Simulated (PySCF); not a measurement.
Ranking problems on computed properties.

All species are isolated and taken at one optimised geometry, non-relativistic unless stated. Electronic properties by PySCF.

The conformers computed, where there is a choice (atom-mapped SMILES and torsion angles):
- `[CH2:1]=[C:2][C@H:3]1[CH:4]=[C:5]1[CH3:6]`: C1–C2–C3–C4 -106°
- `[CH3:1][CH2:2][O:3][c:4]1[cH:5][cH:6][o:7][c:8]1[S-:9]`: C1–C2–O3–C4 -179°, C2–O3–C4–C5 163°
- `[CH3:1][C:2](=[O:3])[C@:4]1([F:5])[CH2:6][C:7]1[C:8]#[N:9]`: C1–C2–C4–F5 -17°
- `[CH3:1][O:2][CH2:3][c:4]1[cH:5][cH:6][s:7][c:8]1[O-:9]`: C1–O2–C3–C4 61°, O2–C3–C4–C5 74°
- `[CH2+:1][CH:2][CH2:3][C@@H:4]([CH3:5])[C:6]([CH3:7])=[O:8]`: C1–C2–C3–C4 122°, C2–C3–C4–C5 72°, C3–C4–C6–C7 137°
- `[F:1][c:2]1[o:3][n:4][cH:5][c:6]1[C@H:7]1[CH:8][CH2:9]1`: C5–C6–C7–C8 146°

The conformers of `N#C[C@@H]1C=[C]O[C@@H](F)C1` [doublet state] aren't listed.

**Question.** Rank by smallest rotational constant, lowest first (GFN2-xTB).
A. `CC(=O)[C@]1(F)C[C]1C#N` [radical]
B. `COCc1ccsc1[O-]`
C. `CCOc1ccoc1[S-]`
D. `C=[C][C@H]1C=C1C` [radical]
E. `N#C[C]1C=CO[C@H](F)C1` [radical]

**Answer.** C (0.732 GHz), B (0.840 GHz), E (1.024 GHz), A (1.078 GHz), D (2.051 GHz).

**Question.** By how much do the two ends of that ranking differ?

**Answer.** By 1.319 GHz, between `C=[C][C@H]1C=C1C` [doublet state] and `CCOc1ccoc1[S-]`.

**Question.** Rank by isotropic g value, lowest first (unrestricted B3LYP/pcH-1, mean-field spin–orbit at GFN2-xTB geometries).
A. `N#C[C@@H]1C=[C]O[C@@H](F)C1` [radical]
B. `C=[C][C@H]1C=C1C` [radical]
C. `Fc1oncc1[C@H]1[CH]C1` [radical]
D. `[CH]([CH2+])C[C@H](C(C)=O)C` [radical]
E. `N#C[C]1C=CO[C@H](F)C1` [radical]

**Answer.** B (2.00210), A (2.00249), C (2.00265), E (2.00305), D (2.00328).

Timing: 8 timed runs behind this (inputs of 13 to 20 atoms) needed 31 s to 1.9 min of wall time each (median 82 s), on one thread of various AMD EPYC, Arm Neoverse and Intel Xeon processors (where recorded). Some hosts were shared with other jobs, which can slow a run.
